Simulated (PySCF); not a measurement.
Species: C6H13BO.
Numbering: `[CH3:1][O:2][CH2:3][C@H:4]1[BH:5][CH2:6][CH2:7][CH2:8]1`

Geometry (PBE0-D3(BJ)/def2-SVP, Å), atoms numbered from 1 in this order:
```xyz
21
C6H13BO angstrom
C      4.003    1.402    0.786
O      2.640    1.150    0.670
C      2.315    0.240   -0.349
C      0.812    0.086   -0.360
B      0.173   -0.283    1.036
C     -1.117    0.583    1.214
C     -1.370    1.182   -0.179
C      0.020    1.330   -0.804
H      4.428    1.825   -0.147
H      4.576    0.486    1.033
H      4.148    2.132    1.596
H      2.700    0.610   -1.324
H      2.802   -0.739   -0.159
H      0.551   -0.771   -1.017
H      0.614   -1.099    1.813
H     -1.988    0.120    1.702
H     -0.775    1.381    1.911
H     -1.931    2.130   -0.162
H     -1.971    0.474   -0.776
H     -0.012    1.462   -1.898
H      0.520    2.219   -0.385
```

Probes without a nucleus sit at each ring's centroid and 1 Å off its mean plane on both sides; NICS is minus the shielding there, NICSzz its component along the normal. Level: GIAO KT2/pcSseg-1 (PySCF, non-relativistic, gas phase) on the PBE0-D3(BJ)/def2-SVP geometry, one conformer.

Ring bond lengths (Å): C4–B5 1.579, B5–C6 1.564, C6–C7 1.537, C7–C8 1.531, C8–C4 1.540.

Task: Give the NICS values of each ring in ppm.

Result: 
```
          ring                                             type  NICS(0)  NICS(1), two faces  NICS(1)zz, two faces  rms pucker (Å)  centre to ring atoms, mean (Å)
C4–B5–C6–C7–C8  5-membered ring with B; formal bonds all single     -0.1         -3.1 / -3.6           -4.0 / -2.9            0.16                            1.30
```

Task: What do they say, and how far can they be read as aromaticity?

Result: 
- C4–B5–C6–C7–C8: mean NICS(1)zz -3.5 ppm, shielded. C4, C6, C7, C8 have four or more neighbours; no verdict on aromaticity is drawn.

Task: List the ring angles.

Result: 
- C4–B5–C6–C7–C8: C4 103.6°, B5 107.7°, C6 104.4°, C7 105.0°, C8 105.7°; sum 526.5° against 540° for a flat convex ring.

Task: How shielded are the nuclei of the rings and their hydrogens (means over atoms taken as equivalent)?

Result: 
```json
{"atoms": "C4", "environment": "sp3 carbon bound to boron", "σ isotropic (ppm)": "132.9", "principal values of the symmetric part, first atom (ppm)": "114.6, 134.2, 150.1"}
{"atoms": "B5", "environment": "three-coordinate boron", "σ isotropic (ppm)": "11.5", "principal values of the symmetric part, first atom (ppm)": "-60.5, -13.3, 108.3"}
{"atoms": "C6", "environment": "sp3 carbon bound to boron", "σ isotropic (ppm)": "146.9", "principal values of the symmetric part, first atom (ppm)": "131.4, 144.6, 164.8"}
{"atoms": "C7", "environment": "ring CH2 carbon", "σ isotropic (ppm)": "152.8", "principal values of the symmetric part, first atom (ppm)": "127.8, 159.8, 171.0"}
{"atoms": "C8", "environment": "ring CH2 carbon", "σ isotropic (ppm)": "151.0", "principal values of the symmetric part, first atom (ppm)": "120.5, 159.7, 172.6"}
{"atoms": "H14", "environment": "methine hydrogen", "σ isotropic (ppm)": "30.03", "principal values of the symmetric part, first atom (ppm)": "24.5, 29.9, 35.7"}
{"atoms": "H15", "environment": "B–H hydrogen", "σ isotropic (ppm)": "23.32", "principal values of the symmetric part, first atom (ppm)": "18.0, 24.6, 27.3"}
{"atoms": "H16", "environment": "methylene hydrogen", "σ isotropic (ppm)": "29.10", "principal values of the symmetric part, first atom (ppm)": "24.7, 27.7, 34.9"}
{"atoms": "H17", "environment": "methylene hydrogen", "σ isotropic (ppm)": "30.45", "principal values of the symmetric part, first atom (ppm)": "26.1, 28.7, 36.6"}
{"atoms": "H18", "environment": "methylene hydrogen", "σ isotropic (ppm)": "29.04", "principal values of the symmetric part, first atom (ppm)": "24.4, 27.2, 35.5"}
{"atoms": "H19", "environment": "methylene hydrogen", "σ isotropic (ppm)": "29.83", "principal values of the symmetric part, first atom (ppm)": "25.1, 28.3, 36.1"}
{"atoms": "H20", "environment": "methylene hydrogen", "σ isotropic (ppm)": "29.28", "principal values of the symmetric part, first atom (ppm)": "24.7, 28.0, 35.1"}
{"atoms": "H21", "environment": "methylene hydrogen", "σ isotropic (ppm)": "29.50", "principal values of the symmetric part, first atom (ppm)": "24.6, 30.1, 33.8"}
```

Task: How do the values depend on the level or the medium?

Result: 
```
                             level  NICS(0), C4–B5–C6–C7–C8  mean NICS(1)zz, C4–B5–C6–C7–C8
                 KT2/pcSseg-1, gas                     -0.1                            -3.5
                PBE0/pcSseg-1, gas                      0.0                            -3.0
 PBE0/pcSseg-1, IEF-PCM chloroform                     -0.1                            -3.0
PBE0/pcSseg-1, IEF-PCM cyclohexane                      0.0                            -3.0
```

The geometry is the same throughout; the continuum's cavity takes Bondi-type radii × 1.2.

Wall times with 21 atoms in the input: PBE0/pcSseg-1 NMR shielding (3 runs), 68 to 73 s each; KT2/pcSseg-1 NMR shielding, 86 s. They ran on one thread of Arm Neoverse N1. Each time covers all that its run computed. The hosts were shared, so the times are rough.
